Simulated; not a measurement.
PBE against PBE0 for SnCl2. Each level is taken at its own relaxed geometries (where no basis is named, def2-TZVP with def2 ECPs; DFT functionals carry a dispersion term only where D3 is named).

The structure compared is the lowest at PBE0 among those that both levels reach and that pass the checks made (modes over 15 cm⁻¹, clear bonding, no singlet with degenerate open orbitals and, where defined, T1 under 0.022 for singlets or 0.03 for open shells and <S²> within 0.1 of the pure value). Its geometry at PBE0:

```xyz
3

Sn     0.0190    -0.0030     1.0274
Cl     1.1471     1.3699    -0.5311
Cl    -1.1662    -1.3670    -0.4963
```
Charge 0, spin multiplicity 1.

| quantity | PBE | r2SCAN | B3LYP (VWN5) | PBE0 | PBE − PBE0 |
|---|---|---|---|---|---|
| triplet above singlet (kcal/mol) | 64.0 | 61.4 | 65.7 | 62.5 | +1.5 |
| mean Cl–Sn bond of the singlet (Å) | 2.390 | 2.368 | 2.391 | 2.364 | +0.026 |
| highest mode of the singlet (cm⁻¹) | 340 | 356 | 343 | 358 | -18 |
| harmonic zero-point energy of the singlet (kcal/mol) | 1.11 | 1.17 | 1.12 | 1.17 | -0.06 |

Energy differences are electronic, without zero-point terms. Open shells are unrestricted. Singlets are unrestricted at PBE, r2SCAN, B3LYP (VWN5), PBE0. Only some starts were tried; other isomers or loose complexes may lie lower. Multiplicity 5 is left out (unconverged or unlike at the two levels, or too high above the lowest end found). Modes are matched by rank, not by symmetry. The multiplicity alone is fixed; the levels may sit in different spatial states. 

PBE0 is itself an approximate functional, so these are differences between two approximations. Differences are taken before rounding.
Like structures have the same bonds, angles within 12° and torsions within 30°; open shells and d-metal species must also agree within 0.045 Å and 12 % in the top mode, and such a diatomic may not be both longer by over 0.015 Å and stiffer by over 3 % at one level, to screen out the grossest mismatches of electronic state.
Spin–orbit coupling is left out, which matters for heavy atoms.
Bonds are judged by distance (1.2 times the sum of covalent radii, 1.32 for bridging hydrogen, 1.5 where pieces are held stiffly; atoms across a flat four-ring of two O, N, S or halogen bridges, and doubly bridged s-block atoms, are not joined).
